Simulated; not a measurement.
Born–Oppenheimer molecular dynamics of C₃H₁₀BN (15 atoms, charge 0, multiplicity 1). It starts from a rough guess of a transition structure, not a stationary point.

These are results of UKS PBE-D4/6-31G, not measurements.

```json
{
 "ensemble": "NVE (velocity Verlet)",
 "time step": "0.5 fs",
 "steps asked": "150",
 "starting velocities drawn for": "100 K",
 "seed": "449097"
}
```

Frames 2.5 fs apart, positions in Å, forces in eV/Å.

Velocities at 10.0 fs (Å/ps):

```
B -5.48 -2.25 -8.69
N 8.00 4.68 6.78
C -0.71 -4.01 1.82
C -2.95 6.17 -2.60
C 1.56 1.41 6.74
H -20.36 -61.47 -74.95
H -13.93 -15.04 2.50
H -3.12 5.84 0.99
H -1.91 3.25 1.63
H 5.08 -9.31 2.59
H 1.82 -12.35 6.48
H -1.85 2.43 -5.96
H 10.83 -6.51 0.03
H 17.35 -7.56 10.27
H -21.25 17.33 -15.59
```

```xyz
15
Properties=species:S:1:pos:R:3:forces:R:3 time_fs=10.0 energy_less_start_eV=-0.709 T=521
B 0.797 0.770 0.862 -1.10 0.27 0.44
N -0.100 -0.070 -0.250 0.95 -0.71 -1.57
C 0.200 -1.495 -0.562 -0.20 0.20 0.39
C -0.502 0.646 -1.456 -0.01 1.01 -0.37
C -0.004 0.525 2.066 1.49 0.42 0.16
H -0.821 0.112 0.429 -1.58 -0.69 0.93
H 1.453 1.670 0.427 0.31 -0.03 -0.08
H -0.630 -1.971 -1.086 -0.36 -0.09 -0.24
H 1.091 -1.564 -1.176 0.50 0.09 -0.29
H 0.366 -2.016 0.369 0.19 -0.35 0.58
H -1.375 0.200 -1.931 -0.35 -0.37 -0.15
H 0.317 0.666 -2.158 0.56 0.06 -0.56
H -0.752 1.680 -1.193 0.02 0.17 0.08
H 0.103 1.136 2.958 0.10 -0.07 0.50
H -0.434 -0.476 2.225 -0.53 0.09 0.17
15
Properties=species:S:1:pos:R:3:forces:R:3 time_fs=12.5 energy_less_start_eV=-0.855 T=607
B 0.779 0.765 0.843 -1.93 -0.30 1.61
N -0.077 -0.060 -0.237 -0.50 -1.07 -1.64
C 0.198 -1.505 -0.556 0.74 -0.10 0.25
C -0.508 0.663 -1.464 0.92 -0.26 -0.93
C 0.004 0.530 2.083 1.81 0.76 -0.45
H -0.934 -0.057 0.287 -0.86 -0.15 1.14
H 1.433 1.638 0.427 0.76 0.48 -0.37
H -0.648 -1.959 -1.090 -0.11 0.00 -0.08
H 1.099 -1.554 -1.180 0.13 -0.09 -0.08
H 0.383 -2.046 0.387 -0.02 0.14 -0.11
H -1.379 0.161 -1.919 -0.02 0.07 0.00
H 0.324 0.673 -2.186 -0.07 0.03 -0.04
H -0.728 1.678 -1.189 -0.32 0.79 0.19
H 0.149 1.115 2.997 0.04 -0.24 0.23
H -0.505 -0.434 2.193 -0.58 -0.06 0.29
15
Properties=species:S:1:pos:R:3:forces:R:3 time_fs=15.0 energy_less_start_eV=-0.635 T=478
B 0.751 0.758 0.832 -1.41 0.23 1.80
N -0.058 -0.055 -0.232 -4.71 -1.88 -0.54
C 0.200 -1.515 -0.550 1.46 -0.36 -0.38
C -0.511 0.679 -1.476 1.00 -0.20 -0.78
C 0.021 0.539 2.097 1.20 0.18 -0.17
H -1.083 -0.229 0.209 2.65 1.06 0.00
H 1.454 1.629 0.407 0.34 -0.08 -0.12
H -0.671 -1.946 -1.098 0.39 0.11 0.21
H 1.115 -1.550 -1.188 -0.33 -0.27 0.20
H 0.399 -2.069 0.401 -0.18 0.42 -0.50
H -1.384 0.127 -1.907 0.34 0.56 0.07
H 0.330 0.683 -2.217 -0.45 0.06 0.33
H -0.721 1.715 -1.176 -0.26 -0.09 -0.11
H 0.197 1.078 3.050 -0.01 -0.38 -0.24
H -0.608 -0.391 2.178 -0.04 0.63 0.22
15
Properties=species:S:1:pos:R:3:forces:R:3 time_fs=17.5 energy_less_start_eV=-0.534 T=418
B 0.716 0.753 0.831 -0.20 0.94 1.27
N -0.057 -0.058 -0.229 -4.85 -2.05 -1.02
C 0.209 -1.526 -0.545 1.46 0.08 -1.03
C -0.508 0.694 -1.492 0.66 0.18 0.23
C 0.044 0.548 2.111 0.20 -0.50 0.11
H -1.093 -0.341 0.139 2.44 1.78 0.45
H 1.494 1.615 0.381 -0.32 -0.75 0.25
H -0.672 -1.929 -1.095 0.42 -0.07 0.18
H 1.114 -1.561 -1.185 -0.15 -0.32 0.09
H 0.405 -2.069 0.390 -0.12 0.14 0.02
H -1.372 0.124 -1.893 0.07 0.56 -0.15
H 0.311 0.696 -2.231 -0.05 0.08 0.10
H -0.730 1.747 -1.169 -0.10 -0.84 -0.34
H 0.246 1.022 3.090 0.06 -0.16 -0.30
H -0.713 -0.312 2.175 0.49 0.93 0.15
15
Properties=species:S:1:pos:R:3:forces:R:3 time_fs=20.0 energy_less_start_eV=-0.736 T=536
B 0.679 0.752 0.837 0.79 1.04 0.53
N -0.076 -0.069 -0.231 -0.79 -0.73 -2.34
C 0.225 -1.538 -0.545 1.07 0.64 -1.07
C -0.502 0.710 -1.506 0.40 -0.36 1.04
C 0.068 0.555 2.125 -0.52 -0.63 0.14
H -0.975 -0.353 0.099 -1.60 1.02 1.83
H 1.518 1.559 0.368 -0.45 -0.78 0.36
H -0.652 -1.916 -1.083 -0.02 -0.40 -0.11
H 1.106 -1.590 -1.179 0.43 -0.22 -0.26
H 0.404 -2.061 0.381 0.02 -0.18 0.62
H -1.358 0.153 -1.887 -0.47 0.19 -0.47
H 0.292 0.714 -2.241 0.54 0.06 -0.26
H -0.745 1.736 -1.180 -0.06 -0.28 -0.14
H 0.299 0.956 3.113 0.22 0.23 -0.01
H -0.792 -0.182 2.182 0.44 0.41 0.15
15
Properties=species:S:1:pos:R:3:forces:R:3 time_fs=22.5 energy_less_start_eV=-0.899 T=633
B 0.647 0.757 0.846 1.22 0.43 -0.09
N -0.099 -0.084 -0.243 1.22 0.23 -2.50
C 0.247 -1.546 -0.550 0.41 0.65 -0.26
C -0.495 0.723 -1.516 0.16 -1.62 0.66
C 0.089 0.559 2.140 -0.66 -0.26 0.43
H -0.947 -0.307 0.167 -3.01 0.24 1.84
H 1.519 1.460 0.375 0.09 -0.21 0.13
H -0.631 -1.926 -1.077 -0.15 -0.52 -0.21
H 1.121 -1.632 -1.187 0.49 0.05 -0.19
H 0.404 -2.061 0.402 0.03 0.07 0.11
H -1.368 0.195 -1.909 -0.29 0.07 -0.48
H 0.300 0.735 -2.262 0.36 0.01 0.07
H -0.764 1.712 -1.198 -0.09 0.79 0.27
H 0.365 0.902 3.135 0.31 0.38 0.02
H -0.847 -0.028 2.197 -0.10 -0.30 0.20
15
Properties=species:S:1:pos:R:3:forces:R:3 time_fs=25.0 energy_less_start_eV=-0.933 T=654
B 0.621 0.765 0.854 1.09 -0.46 -0.42
N -0.118 -0.098 -0.264 -2.77 0.15 0.70
C 0.270 -1.551 -0.557 -0.40 0.20 0.13
C -0.486 0.730 -1.523 -0.56 -1.38 0.06
C 0.107 0.562 2.157 -0.91 -0.04 0.92
H -1.065 -0.241 0.324 1.79 0.36 -1.47
H 1.526 1.348 0.389 0.84 0.41 -0.20
H -0.615 -1.966 -1.082 0.31 -0.30 0.01
H 1.162 -1.671 -1.203 -0.09 0.40 0.31
H 0.405 -2.057 0.430 0.07 0.37 -0.56
H -1.392 0.242 -1.957 0.40 0.15 -0.20
H 0.328 0.756 -2.279 -0.14 -0.04 0.58
H -0.787 1.726 -1.203 0.25 0.32 0.19
H 0.447 0.871 3.156 0.14 0.27 -0.33
H -0.905 0.111 2.225 -0.04 -0.41 0.25
15
Properties=species:S:1:pos:R:3:forces:R:3 time_fs=27.5 energy_less_start_eV=-0.684 T=507
B 0.602 0.770 0.861 1.63 -0.70 -0.76
N -0.148 -0.110 -0.283 -2.71 0.89 1.60
C 0.292 -1.555 -0.563 -1.07 0.14 -0.01
C -0.480 0.729 -1.529 -1.21 -0.22 0.17
C 0.120 0.564 2.179 -1.51 -0.01 0.78
H -1.098 -0.159 0.407 2.26 -0.37 -2.37
H 1.578 1.256 0.394 0.55 0.29 -0.07
H -0.583 -2.023 -1.086 0.53 -0.04 0.13
H 1.199 -1.686 -1.202 -0.35 0.64 0.49
H 0.411 -2.033 0.430 0.20 0.20 -0.32
H -1.394 0.296 -2.018 0.60 0.02 0.00
H 0.351 0.775 -2.264 -0.10 -0.09 0.57
H -0.794 1.757 -1.197 0.60 -0.67 -0.07
H 0.538 0.855 3.159 -0.08 0.20 -0.42
H -0.962 0.227 2.267 0.66 -0.27 0.29
15
Properties=species:S:1:pos:R:3:forces:R:3 time_fs=30.0 energy_less_start_eV=-0.881 T=622
B 0.592 0.771 0.863 2.59 -0.64 -0.68
N -0.189 -0.119 -0.296 -0.04 1.16 0.10
C 0.308 -1.558 -0.570 -1.50 0.71 0.07
C -0.480 0.727 -1.534 -1.01 0.16 0.54
C 0.126 0.567 2.204 -1.60 0.14 -0.18
H -1.008 -0.097 0.357 -0.27 -0.94 -0.92
H 1.659 1.181 0.395 -0.42 -0.07 0.27
H -0.521 -2.084 -1.085 0.16 -0.01 -0.07
H 1.219 -1.664 -1.175 0.07 0.70 0.15
H 0.429 -1.999 0.413 0.32 -0.19 0.45
H -1.365 0.351 -2.080 0.14 -0.32 -0.07
H 0.370 0.789 -2.216 0.35 -0.12 0.17
H -0.767 1.754 -1.194 0.44 -0.51 -0.02
H 0.625 0.852 3.138 -0.11 0.26 -0.15
H -0.982 0.325 2.327 0.89 -0.33 0.34
15
Properties=species:S:1:pos:R:3:forces:R:3 time_fs=32.5 energy_less_start_eV=-0.667 T=499
B 0.595 0.769 0.861 2.39 -0.96 0.02
N -0.229 -0.124 -0.310 4.70 0.70 -3.29
C 0.317 -1.557 -0.575 -1.34 1.07 0.82
C -0.485 0.726 -1.536 0.00 -0.38 0.26
C 0.125 0.570 2.228 -0.44 0.55 -1.26
H -0.957 -0.087 0.274 -4.88 -0.93 2.73
H 1.719 1.103 0.410 -0.82 -0.12 0.29
H -0.450 -2.146 -1.087 -0.26 -0.06 -0.28
H 1.242 -1.601 -1.139 0.39 0.62 -0.18
H 0.465 -1.974 0.418 0.22 -0.15 0.37
H -1.326 0.387 -2.147 -0.22 -0.47 -0.13
H 0.408 0.795 -2.157 0.37 -0.18 -0.01
H -0.716 1.726 -1.191 -0.09 0.56 0.27
H 0.705 0.865 3.108 -0.11 0.26 0.01
H -0.954 0.403 2.407 0.09 -0.51 0.39
15
Properties=species:S:1:pos:R:3:forces:R:3 time_fs=35.0 energy_less_start_eV=-0.996 T=691
B 0.612 0.761 0.860 0.71 -1.60 0.84
N -0.253 -0.126 -0.334 -0.73 0.21 1.55
C 0.319 -1.552 -0.577 -0.36 0.80 1.04
C -0.490 0.722 -1.538 0.73 -0.22 -0.54
C 0.121 0.576 2.247 1.00 0.94 -1.79
H -1.123 -0.134 0.297 0.87 -0.68 -1.21
H 1.734 1.019 0.441 -0.36 0.06 -0.01
H -0.391 -2.209 -1.105 -0.09 0.23 -0.14
H 1.284 -1.502 -1.111 -0.23 0.33 0.00
H 0.513 -1.956 0.442 -0.08 0.18 -0.38
H -1.297 0.398 -2.219 0.04 -0.23 0.20
H 0.465 0.791 -2.098 -0.20 -0.20 0.03
H -0.669 1.725 -1.173 -0.41 0.59 0.16
H 0.778 0.892 3.076 -0.29 0.12 -0.10
H -0.920 0.451 2.511 -0.62 -0.54 0.35
15
Properties=species:S:1:pos:R:3:forces:R:3 time_fs=37.5 energy_less_start_eV=-0.727 T=533
B 0.632 0.744 0.864 -1.26 -1.97 1.45
N -0.279 -0.126 -0.353 -2.59 -0.71 3.16
C 0.320 -1.542 -0.574 0.48 0.80 0.40
C -0.491 0.719 -1.542 0.95 0.85 -0.61
C 0.122 0.586 2.256 0.70 0.95 -1.50
H -1.265 -0.218 0.270 2.87 0.04 -1.99
H 1.730 0.939 0.471 0.52 0.26 -0.41
H -0.337 -2.258 -1.130 0.21 0.64 0.13
H 1.312 -1.384 -1.084 -0.79 -0.16 0.14
H 0.557 -1.929 0.447 -0.30 0.19 -0.46
H -1.266 0.395 -2.279 0.27 0.02 0.51
H 0.511 0.776 -2.037 -0.52 -0.11 -0.10
H -0.646 1.754 -1.149 -0.42 -0.47 -0.39
H 0.834 0.927 3.039 -0.39 0.01 -0.11
H -0.914 0.468 2.632 0.27 -0.33 -0.22
```

Of the whole run (75 fs, mean temperature of the second half 521 K): The conserved energy stayed within 0.37 meV per atom of its start (net change -0.34 meV per atom), so the integration is sound. The system heated up, since it started high on the potential surface and ran downhill. A run of 0.075 ps of so small a system gives no equilibrium averages. The orbitals stay closed-shell, which can raise the energy where a bond breaks towards radicals; this wasn't checked here. Limits of this set-up: no polarisation functions.

Time of the run: 12 min on 1 CPU thread of a shared host.
